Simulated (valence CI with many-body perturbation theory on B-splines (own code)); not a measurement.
Ac⁷⁺ in brief

Level of theory: relativistic CI+MBPT: four valence electrons over a frozen Dirac-Fock core [Xe] 4f14 5d10, a basis of 11 s, 11 p, 9 d, 7 f, 5 g, 2 h, 1 i functions for each j, with the one-electron correlation potential Σ1 (screened to all orders), the two-electron term Σ2, the three-electron term Σ3, Breit, model QED; selected single and double excitations, second order for the rest, scaled by the run's own slope (own B-spline code, finite nucleus).

No measured levels were compared; by estimate levels hold to about 250 cm⁻¹ or 0.2 % of their energy and the worst to 1 %, as in measured heavy ions of charge 2 to 7; those with d or f electrons hold less well. Core correlation moves these levels by up to 16000 cm⁻¹, and in measured spectra 5 to 20 % of such shifts remained as error; rates that hang on mixing are uncertain with them.

Levels are named by their leading jj configuration (3d3/2^4 stands for four electrons in 3d with j = 3/2), which in mixed levels can hold well under half, so a name can repeat and another be missing.

Rates and lifetimes use the calculated energies. Strong lines usually hold to 10 to 20 %, long lifetimes can be off by a factor of two.

Task: What is the ground level?

Result: (6s^2 6p1/2^2) J=0, composition 74 % 6s2 6p2 3P + 25 % 6s2 6p2 1S.

Task: Where does the other parity begin?

Result: At (6s 6p1/2^2 6p3/2) J=2, 24.414 eV.

Task: Among levels below 50.347 eV, which E1 lines absorb most strongly from the ground level?

Result: to (6s^2 6p1/2 6d3/2) J=1 at 36.47 nm, f = 2.78; to (6s 6p1/2^2 6p3/2) J=1 at 45.79 nm, f = 0.556; to (6s^2 6p1/2 7s) J=1 at 30.36 nm, f = 0.289.

Task: What is the ionisation energy?

Result: 101.04 eV; NIST lists 98.9 ± 2.1 eV (theoretical).

Task: How well does LS coupling describe the low levels?

Result: Among the lowest 20 levels the leading LS term, summed over configurations, holds 65 % on average. For single configurations the figures are 62 % in LS and 90 % in jj coupling. Terms mix most in the J = 3 level at 31.801 eV, where the leading one holds 40 %.

The run behind this needed 7.7 min of wall time on one thread of Intel Xeon at 2.3 GHz. The host was shared with other jobs.
